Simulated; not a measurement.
Values are calculated unless marked as measured or tabulated.
Exchange energies: the exact (Fock) value of the Kohn-Sham orbitals and density-functional approximations, in hartree. Species: Ge2+ [Ar] 3d10 4s2; Rg [Rn] 5f14 6d10 7s1. Code: a radial shooting solver on a logarithmic mesh with Libxc functionals. Model: non-relativistic Kohn-Sham, r2SCAN, spin-polarised, spherical densities, point nucleus; meta-GGA in the generalised Kohn-Sham scheme. Every spin shell is full or empty, so the densities are truly spherical. Functionals are evaluated on that one density, not self-consistently.

\begin{tabular}{lrr}
functional & Ge2+ & Rg \\ \hline
exact & -76.8965 & -586.990 \\
LDA & -72.540 & -567.59 \\
PBE & -76.716 & -584.87 \\
PBEsol & -75.002 & -577.57 \\
revPBE & -76.877 & -585.25 \\
RPBE & -76.938 & -585.39 \\
PW91 & -77.048 & -586.98 \\
OPTX & -77.622 & -600.09 \\
SOGGA & -74.987 & -577.54 \\
B86b & -77.098 & -586.62 \\
G96 & -77.268 & -589.59 \\
SCAN & -77.171 & -586.64 \\
MS2 & -76.715 & -582.81 \\
TASK & -75.004 & -577.46 \\
\end{tabular}

Of two timed runs behind this, the shorter took 0.27 s of wall time and the longer 0.57 s, on one thread (processor not recorded).
